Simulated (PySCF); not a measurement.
1-chloro-4,4,4-trifluorobuta-1,2-diene (C4H2ClF3), SMILES ClC=C=CC(F)(F)F. Atoms are numbered in the order given.

```xyz
10

F     -2.4827    -0.3461     0.4352
C     -1.6226     0.3074    -0.3504
F     -2.3067     0.7261    -1.4197
F     -1.1944     1.3783     0.3082
C     -0.4997    -0.5971    -0.7677
C      0.7563    -0.3463    -0.5078
C      2.0137    -0.0882    -0.2656
Cl     2.8319    -0.6160     1.1595
H     -0.8064    -1.4971    -1.3137
H      2.6317     0.4884    -0.9603
```
Charge 0, spin multiplicity 1.

Coordinates come from a PBE0-D3(BJ)/def2-SVP optimisation.

Two levels are set side by side: PBE/pcSseg-1 (PySCF) and B3LYP/pcSseg-1 (PySCF). GIAO shifts against CFCl3 (¹⁹F), HCl (³⁵Cl), TMS (¹H), TMS (¹³C) at the same level; non-relativistic, no solvent, atoms listed together averaged. Without spin–orbit terms, shifts of atoms bonded to Cl or Br come out too high at both levels. Differences are taken from unrounded values.

```csv
quantity,PBE
δ(¹³C) of C2 (ppm),133.3
δ(¹³C) of C5 (ppm),101.6
δ(¹³C) of C6 (ppm),218.9
δ(¹³C) of C7 (ppm),108.9
δ(³⁵Cl) of Cl8 (ppm),205.5
δ(¹H) of H9 (ppm),6.11
δ(¹H) of H10 (ppm),6.80
```

Question: These are the PBE values. What does B3LYP give? (The exact figures need the calculation; the answer reports its results.)

Answer: 
```json
[
 {"quantity": "δ(¹³C) of C2 (ppm)", "B3LYP": "130.5", "PBE minus B3LYP": "2.8"},
 {"quantity": "δ(¹³C) of C5 (ppm)", "B3LYP": "102.1", "PBE minus B3LYP": "-0.6"},
 {"quantity": "δ(¹³C) of C6 (ppm)", "B3LYP": "224.7", "PBE minus B3LYP": "-5.9"},
 {"quantity": "δ(¹³C) of C7 (ppm)", "B3LYP": "110.9", "PBE minus B3LYP": "-2.0"},
 {"quantity": "δ(³⁵Cl) of Cl8 (ppm)", "B3LYP": "184.9", "PBE minus B3LYP": "20.6"},
 {"quantity": "δ(¹H) of H9 (ppm)", "B3LYP": "6.09", "PBE minus B3LYP": "0.03"},
 {"quantity": "δ(¹H) of H10 (ppm)", "B3LYP": "6.80", "PBE minus B3LYP": "0.00"}
]
```

Rough cost on one machine, each run with all the roots and properties that it gave: B3LYP against PBE within a factor of 2.
